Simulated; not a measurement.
The tantalum ion Ta4+, configuration [Kr] 4d10 4f14 5s1.5 5p6 5d1 6p0.5 (fractional occupations, a model configuration).

Calculated with a radial shooting solver on a logarithmic mesh with Libxc functionals: scalar-relativistic Kohn-Sham, exchange-only B88, spin-polarised, spherical densities, finite nucleus; open shells are filled with parallel spins first (spin-orbit coupling, left out, can overturn this in heavy ions); Fermi nuclear charge, rms radius 5.3507 fm.

Energy parts (hartree):
| part | energy |
|---|---|
| total | -15594.8389 |
| kinetic | 17133.0199 |
| electron-nucleus | -38398.2624 |
| Hartree | 5981.1393 |
| exchange | -310.7356 |

Orbitals (lengths in bohr, moments of r in powers of bohr; r(90%) holds 90 % of the orbital's charge):
orbital  occ.  eigenvalue (hartree)  r(90%)      <r>      <r^2>
1s up       1             -2476.915  0.0340  0.01867  0.0004788
1s down     1             -2476.912  0.0340  0.01867  0.0004788
2s up       1             -426.9967   0.122  0.07896   0.007375
2s down     1             -426.9928   0.122  0.07896   0.007375
2p up       3             -374.5071   0.115  0.07056   0.006082
2p down     3             -374.5035   0.115  0.07056   0.006082
3s up       1             -99.10424   0.300   0.2048    0.04796
3s down     1             -99.10209   0.300   0.2048    0.04796
3p up       3             -83.48614   0.306   0.2049    0.04865
3p down     3             -83.48384   0.306   0.2049    0.04865
3d up       5             -65.23547   0.288   0.1856    0.04037
3d down     5             -65.23242   0.288   0.1856    0.04037
4s up       1             -21.53827   0.659   0.4589     0.2377
4s down     1             -21.53320   0.659   0.4588     0.2377
4p up       3             -16.41411   0.709   0.4878     0.2707
4p down     3             -16.40864   0.709   0.4877     0.2706
4d up       5              -9.84884   0.785   0.5232     0.3175
4d down     5              -9.84151   0.784   0.5229     0.3170
4f up       7              -2.58866    1.06   0.6335     0.5058
4f down     7              -2.57387    1.05   0.6298     0.4986
5s up       1              -4.34630    1.56    1.087      1.324
5s down   0.5              -4.29923    1.55    1.084      1.317
5p up       3              -3.07685    1.82    1.254      1.772
5p down     3              -3.02291    1.81    1.249      1.760
5d up       1              -1.60194    2.55    1.705      3.327
5d down     0              -1.53708    2.53    1.694      3.283
5f up       0              -0.66690    5.00    3.386      12.97
6s up       0              -1.41427    3.53    2.498      6.935
6s down     0              -1.34010    3.53    2.497      6.941
6p up     0.5              -1.10391    4.14    2.931      9.560

The highest occupied level is 6p up at -30.039 eV. The configuration is held as typed, so some empty levels lie below it. The density falls to 0.001 e/bohr^3 at r = 3.65 bohr. Summed over all electrons, <r^2> = 33.83 bohr^2, which gives a Langevin (diamagnetic) susceptibility term of -26.8 x 10^-6 cm^3/mol.

Run time: the run behind this took 0.29 s of wall time on one thread (processor not recorded).
